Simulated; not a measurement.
Consider the formal exchange of groups at a C–C bond: `NCCCF` + `CB[SiH3]` → `CB([SiH3])CF` + `CCN`.

Program: an electronic-structure code. Geometries: PBE0-D4/def2-TZVP. ΔE: electronic, gas phase. CCSD(T)/CBS adds triple-zeta CCSD(T) − MP2 to the extrapolated MP2 energy (def2 sets, frozen cores). Functionals use def2-TZVPP. One conformer a species, not always the lowest.

`NCCCF`:

Z-matrix (Å, degrees):
```
C
C 1 1.518
N 1 1.453 2 110.3
H 1 1.103 2 109.1 3 125.6
H 1 1.095 2 109.3 3 -118.3
C 2 1.507 1 112.0 3 177.7
H 2 1.096 1 109.8 3 -61.5
H 2 1.093 1 109.3 3 55.8
H 3 1.013 1 110.3 2 63.4
H 3 1.012 1 110.8 2 -178.4
F 6 1.384 2 110.3 1 178.5
H 6 1.095 2 111.5 1 59.2
H 6 1.095 2 111.3 1 -62.2
```

`CB[SiH3]`:

Cartesian coordinates in Å:
```
C 1.575 -0.099 0.075
B 0.208 -0.119 -0.656
Si -1.577 0.100 0.261
H 1.887 0.957 -0.021
H 2.363 -0.679 -0.410
H 1.551 -0.309 1.145
H 0.197 -0.232 -1.852
H -2.420 1.128 -0.413
H -1.478 0.454 1.706
H -2.306 -1.201 0.164
```

`CB([SiH3])CF`:

Z-matrix (Å, degrees):
```
C
B 1 1.560
H 1 1.093 2 115.5
H 1 1.097 2 109.6 3 -122.9
H 1 1.097 2 109.8 3 123.2
Si 2 2.026 1 122.6 3 -179.5
C 2 1.558 1 118.2 3 0.5
H 6 1.490 2 110.2 1 119.7
H 6 1.490 2 110.4 1 -121.1
H 6 1.491 2 112.2 1 -0.6
F 7 1.390 2 115.7 1 179.9
H 7 1.101 2 109.6 1 57.6
H 7 1.101 2 109.6 1 -57.9
```

`CCN`:

```xyz
10

C     0.841    0.367    0.556
C    -0.031   -0.616   -0.211
N    -1.293   -0.089   -0.704
H     1.770   -0.101    0.894
H     0.318    0.747    1.438
H     1.106    1.224   -0.070
H    -0.255   -1.481    0.422
H     0.525   -1.009   -1.068
H    -1.129    0.698   -1.321
H    -1.853    0.260    0.065
```

CCSD(T)/CBS gives -36.8 kJ/mol.

Problem. Another level gave -41.7 kJ/mol. Which?
A. SCS-MP2/def2-TZVPP
B. HF/def2-TZVPP
C. ωB97X-V/def2-TZVPP
D. PBE0-D4/def2-TZVPP

Solution. D. PBE0-D4 -41.7, ωB97X-V -37.4, SCS-MP2/def2-TZVPP -33.3, HF/def2-TZVPP -28.0 kJ/mol.

Largest T1 diagnostic among the species: 0.012.

From PBE to PBE0 (25 % exact exchange), in def2-TZVPP and without D4, ΔE moves by +3.8 kJ/mol. In def2-TZVPP, CCSD(T) changes the Hartree–Fock value by −7.6 kJ/mol (the triples alone add −1.2 kJ/mol) and MP2 changes it by −8.4 kJ/mol.

CCSD(T)/CBS has its own doubt, a few kJ/mol and more with outer-core shells, so smaller differences from it don't rank the levels.

Wall times of runs on species here (10 to 13 atoms): PBE0-D4/def2-TZVPP single point (4 runs), 1.2 to 3.2 s each; wB97X-V/def2-TZVPP single point (4 runs), 3.1 to 9 s each; PBE0-D4/def2-TZVP relaxation (4 runs), 7.5 to 49 s each; CCSD(T)/def2-TZVPP single point (4 runs), 19 s to 3.6 min each; PBE0-D4/def2-TZVP vibrational analysis (3 runs), 47 s to 1.8 min each. They ran on 2 to 4 threads of Arm Neoverse V1 or Intel Xeon Platinum 8581C (where recorded). Some hosts were shared with other jobs. The program was a development build.
